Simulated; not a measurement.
`FCO[SiH3]` + `[CH3][GaH][NH2]` → `[CH3][GaH][NH]CF` + `O[SiH3]`  (substitution at a C–O bond)

Isolated molecules relaxed with PBE0-D4/def2-TZVP; ΔE leaves out vibrations. CCSD(T)/CBS adds triple-zeta CCSD(T) − MP2 to the extrapolated MP2 energy (def2 sets, frozen cores). Functionals use def2-TZVPP. For Ga outer-core shells are correlated without core-valence functions, which leaves a few kJ/mol of doubt a bond. Scalar relativity is left out up to krypton. One conformer a species, not always the lowest.

| level | ΔE (kJ/mol) |
| --- | --- |
| PBE0-D4 | -19.7 |
| ωB97M-V | -17.4 |
| B2PLYP | -17.2 |
| PBE | -19.0 |
| MP2/def2-TZVPP | -21.8 |
| SCS-MP2/def2-TZVPP | -18.9 |
| SCS-MP2/def2-QZVPP | -19.1 |
| MP2/CBS(def2) | -22.3 |

Question: What does CCSD(T)/CBS give? (Estimate.)

Answer: the program gave: -19.1 kJ/mol. The listed levels differ from it by -0.6, 1.7, 1.9, 0.1, -2.7, 0.2, 0.0, -3.2 kJ/mol.

Largest T1 diagnostic among the species: 0.013.

In def2-TZVPP, CCSD(T) changes the Hartree–Fock value by −9.7 kJ/mol (the triples alone add −1.0 kJ/mol) and MP2 changes it by −12.9 kJ/mol.

CCSD(T)/CBS has its own doubt, a few kJ/mol and more with outer-core shells, so smaller differences from it don't rank the levels.

Wall times of runs on species here (6 to 12 atoms): PBE0-D4/def2-TZVPP single point (4 runs), 1 to 3.9 s each on 2 to 4 threads; PBE0-D4/def2-TZVP vibrational analysis (3 runs), 22 s to 2.1 min each on 2 threads. The processor was Arm Neoverse V1 (where recorded). Some hosts were shared, and the program was a development build.
